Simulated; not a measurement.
Species: Ca IV. Configuration: [Ne] 3s2 3p5. Calculated with a radial shooting solver on a logarithmic mesh with Libxc functionals: scalar-relativistic Kohn-Sham, r2SCAN, spin-polarised, spherical densities, finite nucleus; open shells are filled with parallel spins first; meta-GGA in the generalised Kohn-Sham scheme; Fermi nuclear charge, rms radius 3.4776 fm.

Local quantities along the radius. ELF = 1/(1 + alpha^2) is the electron localisation function; alpha = (tau - tau_W)/tau_unif compares the Pauli kinetic energy density with that of the uniform gas (summed over spins); s = |grad rho|/(2 (3 pi^2)^(1/3) rho^(4/3)) is the reduced gradient. tau is taken from the large components.

r (bohr)    ELF    alpha       s
0.004009  1.000  0.01367  0.4339
0.005056  1.000  0.01431  0.4299
0.006377  1.000  0.01524  0.4294
0.008106  1.000  0.01665  0.4327
0.01022   1.000  0.01861  0.4398
0.01289   1.000  0.02148  0.4512
0.01639   0.999  0.02600  0.4686
0.02067   0.999  0.03289  0.4921
0.02607   0.998  0.04431  0.5242
0.03314   0.996  0.06546  0.5691
0.04179   0.989   0.1051  0.6266
0.0527    0.966   0.1880  0.6990
0.067     0.872   0.3837  0.7807
0.08449   0.607   0.8039  0.8239
0.1066    0.317    1.467  0.7335
0.1355    0.263    1.673  0.4744
0.1708    0.452    1.101  0.3024
0.2154    0.718   0.6270  0.3229
0.2739    0.842   0.4336  0.4573
0.3454    0.842   0.4338  0.6608
0.4356    0.629   0.7678  0.9323
0.5537    0.153    2.357  0.9777
0.6983    0.166    2.244  0.3732
0.8806    0.684   0.6802  0.2846
1.119     0.877   0.3750  0.5445
1.412     0.861   0.4026  0.9222
1.78      0.717   0.6279   1.588
2.263     0.333    1.416   3.112
2.854     0.045    4.581   6.997
3.6       0.002    22.73   19.34

On this mesh the ELF has minima near r = 0.12, 0.62 bohr, which separate the shells, and maxima near 0.31 (0.86), 1.3 (0.88).

Self-consistent cycle (total energy in hartree, residual of the potential): 1: -676.270108, 4e+00; 2: -677.364136, 3e+00; 3: -677.971157, 2e-01; 4: -677.973643, 6e-02; 5: -677.974501, 3e-03; 6: -677.974501, 1e-03; 7: -677.974503, 9e-05; 8: -677.974502, 9e-05; 9: -677.974502, 5e-05; 10: -677.974502, 5e-06; 11: -677.974502, 1e-06.

Timing: the run behind this took 0.14 s on one thread (processor not recorded).
